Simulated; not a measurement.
Reactions of C3H8GaN (`C=[C](N)[GaH][CH3]`).

Isolated molecules relaxed with PBE0-D4/def2-TZVP; ΔE leaves out vibrations. CBS: MP2 limit from def2 TZ/QZ plus the TZ coupled-cluster correction, frozen cores. This one scheme is used for every species, atoms too. DFT in def2-TZVPP. Open shells (•) are unrestricted, without spin–orbit coupling. Spin–orbit coupling would lower the free atoms: a little for C; clearly for Ga. Elements past krypton have def2 core potentials. For Ga, Ge, Te outer-core shells are correlated without core-valence functions, so the limit isn't a true one: a few kJ/mol of doubt a bond, and 10 to 20 or more in all where bonds break to atoms. Scalar relativity is left out up to krypton. One conformer a species, not always the lowest. Close contacts that the SMILES don't draw, and that count in the energies: S···Ga 2.84 Å in `[CH3][GaH][SiH2]S`.

```
                                                               reaction  CCSD(T)/CBS(def2) (kJ/mol)
                             `C=[C](N)[GaH][CH3]` → `C/N=[C](\C)[GaH2]`                          74
  `C=[C](N)[GaH][CH3]` + `CO[SiH3]` → `C[O][GaH][CH3]` + `C=C(N)[SiH3]`                           ?
                               `C=[C](N)[GaH][CH3]` → `C=CN[CH2][GaH2]`                          44
`C=[C](N)[GaH][CH3]` + `[OH][GeH3]` → `C=C(N)[O][GeH3]` + `[CH3][GaH2]`                          47
  `C=[C](N)[GaH][CH3]` + `NC[SiH2]S` → `[CH3][GaH][SiH2]S` + `C=C(N)CN`                           ?
                          `C=[C](N)[GaH][CH3]` → 3 C• + Ga• + 8 H• + N•                        4711
            `C=[C](N)[GaH][CH3]` + H₂Te → `C=C(N)[TeH]` + `[CH3][GaH2]`                          35
```

Task: Fill in the missing values. (Best estimate.)

Result: Computed: `C=[C](N)[GaH][CH3]` + `CO[SiH3]` → `C[O][GaH][CH3]` + `C=C(N)[SiH3]`: +22.6 kJ/mol; `C=[C](N)[GaH][CH3]` + `NC[SiH2]S` → `[CH3][GaH][SiH2]S` + `C=C(N)CN`: -11.8 kJ/mol.

Largest T1 diagnostic: 0.015, for `C=CN[CH2][GaH2]`.

Wall-clock times of runs on species here (3 to 13 atoms): PBE0-D4/def2-TZVPP single point (14 runs), 0.25 to 4.2 s each on 2 to 4 threads, plus one NVIDIA H100 GPU for 3 of the runs; PBE0-D4/def2-TZVP vibrational analysis (7 runs), 1.5 s to 2.5 min each on 2 to 4 threads. They ran on various AMD EPYC, Arm Neoverse and Intel Xeon processors (where recorded). Some hosts and some GPUs were shared, so the times are rough. The program was a development build.
